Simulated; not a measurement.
**A geometry optimisation of CHFOZn with PBE0-D3(BJ)/pcseg-1**

The starting geometry of this gas-phase singlet was optimised with GFN2-xTB.

```csv
atom,x (Å),y (Å),z (Å)
C,0.6710,1.0555,1.1686
F,-1.4793,0.0173,1.4384
O,0.6198,1.6740,2.0987
Zn,-0.5004,-0.3891,0.0929
H,-0.4611,-1.2210,-1.0886
```

**Question.** Where would you expect an optimisation with PBE0-D3(BJ)/pcseg-1 to take it?

**Answer.** It loosens into FHZn + CO, which stay close as a complex. Contacts that open: C1–Zn4 (2.15 → 2.63 Å).

The energy falls by 0.51 eV over 9 steps:

```json
{"step": "1", "E − E(last) (eV)": "0.510"}
{"step": "2", "E − E(last) (eV)": "0.203"}
{"step": "3", "E − E(last) (eV)": "0.088"}
{"step": "4", "E − E(last) (eV)": "0.023"}
{"step": "5", "E − E(last) (eV)": "0.003"}
{"step": "6", "E − E(last) (eV)": "0.001"}
{"step": "7", "E − E(last) (eV)": "0.000"}
{"step": "8", "E − E(last) (eV)": "0.000"}
{"step": "9", "E − E(last) (eV)": "0.000"}
```

Final geometry (Å):

```xyz
5

C     0.6894    1.1419    1.2902
F    -1.6930   -0.0581    1.4994
O     0.9309    1.8703    2.1151
Zn   -0.8202   -0.6086    0.0431
H    -0.2572   -1.2088   -1.2378
```

The end wasn't checked by frequencies. Run with an electronic-structure code, 40 s on 1 thread of Arm Neoverse N1, on a shared host.
